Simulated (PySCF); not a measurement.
## Orbital energies, ionisation energy and electron affinity

Species: C6H14PSi (charge +1).
Cartesian coordinates in Å at the PBE0-D3(BJ)/def2-SVP level; atoms count from 1:
```xyz
22
C6H14PSi angstrom
C     -0.9623    1.8580    2.2297
C     -0.7144    0.6851    1.6445
C     -0.3773    0.5382    0.2031
C     -1.1477   -0.4771   -0.7217
Si    -2.0103   -1.9425    0.1614
C      0.0496   -0.9149   -1.6248
P      1.1531   -0.3403   -0.3032
C      2.6851    0.5326   -0.6302
H     -1.2187    1.9161    3.2901
H     -0.9278    2.8004    1.6736
H     -0.7685   -0.2369    2.2364
H     -0.3339    1.5275   -0.2871
H     -1.9312    0.0388   -1.2995
H     -2.5328   -2.8323   -0.9107
H     -0.9815   -2.6724    0.9666
H     -3.0865   -1.4228    1.0449
H      0.1297   -1.9704   -1.9220
H      0.1714   -0.2836   -2.5197
H      1.4217   -1.3957    0.5952
H      3.4245   -0.1579   -1.0640
H      2.4948    1.3595   -1.3292
H      3.0760    0.9335    0.3178
```

Level: PBE0/def2-SVPD (PySCF). Frontier orbitals with their largest atomic shares (Löwdin; up to four atoms above 4 %):

```csv
orbital,ε (eV),main atoms
HOMO−3,-13.13,"Si5 36 %, H16 29 %, H15 13 %, C4 6 %"
HOMO−2,-13.12,"Si5 36 %, H14 30 %, H15 11 %, C4 7 %"
HOMO−1,-12.64,"C4 32 %, Si5 23 %, H15 8 %, C3 7 %"
HOMO,-11.49,?
LUMO,-4.56,"P7 35 %, C3 13 %, C8 10 %, C6 9 %"
LUMO+1,-4.21,"C1 24 %, C2 19 %, P7 13 %, C6 8 %"
LUMO+2,-3.92,"P7 25 %, H19 19 %, C6 7 %, C8 7 %"
```

What vertical ionisation energy does ΔSCF give, and how far is −ε(HOMO) from it?

ΔSCF: 13.38 eV (1291 kJ/mol; threshold wavelength 92.7 nm); ⟨S²⟩ of the doublet left behind is 0.754, against 0.75 for a pure doublet. −ε(HOMO) is 11.49 eV, 1.89 eV below it. For the exact functional −ε(HOMO) would equal the first vertical ionisation energy; PBE0 (global hybrid, 25 % exact exchange) falls short of its own ΔSCF value by 14 %. Holes in the HOMO−1 and HOMO−2 were tried too where these lie within 1.2 eV of the HOMO; the lowest converged state counts.

On which atoms does the HOMO lie?

C1 (terminal =CH2 carbon) 36 %, C2 (alkene CH carbon) 35 %, C3 (sp3 carbon bound to phosphorus) 7 %, P7 (phosphonium phosphorus) 4 %, so no atom holds as much as 40 %. The HOMO−1 lies 1.15 eV lower.

And the vertical electron affinity, the fundamental gap, Mulliken's electronegativity and the hardness (with the factor ½)?

EA = 3.03 eV by ΔSCF (−ε(LUMO) = 4.56 eV). IE − EA = 10.35 eV against an orbital gap of 6.93 eV; (IE + EA)/2 = 8.21 eV; (IE − EA)/2 = 5.18 eV.

Shift the occupied levels rigidly so that −ε(HOMO) equals the ΔSCF value. What binding energies result?

The shift is +1.89 eV: HOMO 13.38, HOMO−1 14.53, HOMO−2 15.01, HOMO−3 15.02 eV. A rigid shift is only a rough guide to the deeper ionisations.

The lowest singlet excitation (vertical TDDFT, same level) lies at 5.84 eV. How far is it below IE − EA?

IE − EA = 10.35 eV, so by 4.51 eV.

How many of the 10 lowest singlet excitations (vertical TDDFT, same level) lie below the ionisation energy?

All 10; they run from 5.84 to 7.65 eV.

What kinetic energy would electrons from this vertical process carry with 118.2 nm light (10.49 eV)?

The photon is 2.89 eV short of the vertical value.

Isolated species at its PBE0-D3(BJ)/def2-SVP geometry (one conformer only).

The TDDFT PBE0/def2-SVPD run behind this (22 atoms in its input) took 6 min (wall time) on one thread of Arm Neoverse V2, with a peak memory of 1.2 GiB. The host was shared with other jobs, which can slow a run.
